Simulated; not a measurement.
Results of a calculation; reference values are marked as such.
Ra LIV, configuration [Ar] 3d10 4s2 4p5. Level of theory: Dirac Kohn-Sham, PBE, spin-unpolarised, spherical densities, finite nucleus; open shells fill j = l - 1/2 first; Fermi nuclear charge, rms radius 5.7211 fm (a radial shooting solver on a logarithmic mesh with Libxc functionals).

Normalised radial functions P(r) = r R(r) (large component), r in bohr:

r,3d3/2,4p1/2,4p3/2
0.001875,0.0009,0.0866,0.0196
0.002114,0.0012,0.0980,0.0243
0.002384,0.0016,0.1110,0.0302
0.002688,0.0021,0.1260,0.0373
0.003006,0.0027,0.1420,0.0455
0.003389,0.0035,0.1616,0.0561
0.003821,0.0047,0.1842,0.0691
0.004309,0.0062,0.2100,0.0848
0.004858,0.0082,0.2395,0.1038
0.005477,0.0109,0.2732,0.1266
0.006176,0.0145,0.3114,0.1539
0.006963,0.0194,0.3545,0.1863
0.007851,0.0258,0.4027,0.2245
0.008781,0.0337,0.4524,0.2658
0.009901,0.0449,0.5105,0.3166
0.01116,0.0597,0.5731,0.3745
0.01259,0.0793,0.6393,0.4394
0.01419,0.1049,0.7073,0.5107
0.016,0.1384,0.7746,0.5872
0.01804,0.1818,0.8378,0.6667
0.02034,0.2375,0.8922,0.7458
0.02293,0.3083,0.9319,0.8199
0.02565,0.3909,0.9494,0.8788
0.02892,0.5000,0.9396,0.9235
0.03261,0.6334,0.8918,0.9401
0.03677,0.7936,0.7978,0.9183
0.04146,0.9821,0.6507,0.8477
0.04674,1.1982,0.4471,0.7194
0.0527,1.4388,0.1887,0.5280
0.05942,1.6970,-0.1152,0.2737
0.067,1.9619,-0.4461,-0.0345
0.07494,2.2014,-0.7541,-0.3536
0.08449,2.4314,-1.0470,-0.6996
0.09526,2.6123,-1.2577,-1.0085
0.1074,2.7213,-1.3405,-1.2303
0.1211,2.7390,-1.2569,-1.3144
0.1365,2.6530,-0.9860,-1.2197
0.154,2.4622,-0.5349,-0.9264
0.1736,2.1788,0.0557,-0.4473
0.1957,1.8281,0.7114,0.1668
0.2189,1.4710,1.2965,0.7859
0.2468,1.0934,1.7985,1.3973
0.2783,0.7548,2.0910,1.8515
0.3138,0.4795,2.1333,2.0711
0.3538,0.2773,1.9403,2.0311
0.3989,0.1442,1.5794,1.7687
0.4497,0.0665,1.1484,1.3712
0.5071,0.0268,0.7416,0.9435
0.5717,0.0093,0.4213,0.5717
0.6395,0.0030,0.2190,0.3162
0.721,0.0007,0.0934,0.1447
0.8129,0.0001,0.0336,0.0560
0.9166,0.0000,0.0100,0.0180
1.033,0.0000,0.0024,0.0047

3d3/2: eigenvalue -5980.8 eV, 0 radial nodes, <r> = 0.140 bohr, 90 % of the charge inside 0.216 bohr. 4p1/2: eigenvalue -3440.0 eV, 2 radial nodes at r = 0.0569, 0.172 bohr, <r> = 0.305 bohr, 90 % of the charge inside 0.437 bohr. 4p3/2: eigenvalue -3196.3 eV, 2 radial nodes at r = 0.0662, 0.190 bohr, <r> = 0.329 bohr, 90 % of the charge inside 0.469 bohr.

Timing: the run behind this took 0.12 s of wall time on one thread (processor not recorded).
